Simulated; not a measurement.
Program: an electronic-structure code. Geometries: PBE0-D4/def2-TZVP. ΔE: electronic, gas phase. CCSD(T)/CBS is the MP2 limit (def2-TZVPP, def2-QZVPP) plus CCSD(T) − MP2 in def2-TZVPP, frozen cores. Functionals use def2-TZVPP. For Ge outer-core shells are correlated without core-valence functions, which leaves a few kJ/mol of doubt a bond. Scalar relativity is left out up to krypton. One conformer a species, not always the lowest.

Reaction (redistribution): `[NH2][GeH2][Cl]` + `B[SiH2][SiH](C)N` → `[BH2][GeH2][Cl]` + `C[SiH](N)[SiH2]N`

```csv
level,ΔE (kJ/mol),difference from CCSD(T)/CBS
PBE-D4,-11.2,14.9
r2SCAN-D4,-15.6,10.5
PBE0-D4,-18.3,7.8
ωB97M-V,-27.1,-1.0
B2PLYP,-24.2,1.9
PBE,-11.1,15.0
SCS-MP2/def2-TZVPP,-26.8,-0.7
CCSD/def2-TZVPP,-26.1,0.0
HF/CBS(def2),-34.3,-8.2
CCSD/CBS(def2),-29.5,-3.4
CCSD(T)/CBS,-26.1,0
```

Largest T1 diagnostic among the species: 0.014.

In def2-TZVPP, CCSD(T) changes the Hartree–Fock value by +11.7 kJ/mol (the triples alone add +3.5 kJ/mol) and MP2 changes it by +9.4 kJ/mol. From PBE to PBE0 (25 % exact exchange), in def2-TZVPP and without D4, ΔE moves by −7.3 kJ/mol.

CCSD(T)/CBS has its own doubt, a few kJ/mol and more with outer-core shells, so smaller differences from it don't rank the levels.

Wall times of runs on species here (7 to 15 atoms): PBE-D4/def2-TZVPP single point (4 runs), 1.4 to 3.4 s each on 2 to 4 threads, plus one NVIDIA H100 GPU for one of the runs; PBE0-D4/def2-TZVP vibrational analysis (2 runs), 70 to 81 s each on 2 threads. They ran on various AMD EPYC and Arm Neoverse processors (where recorded). Some hosts and some GPUs were shared, and the program was a development build.
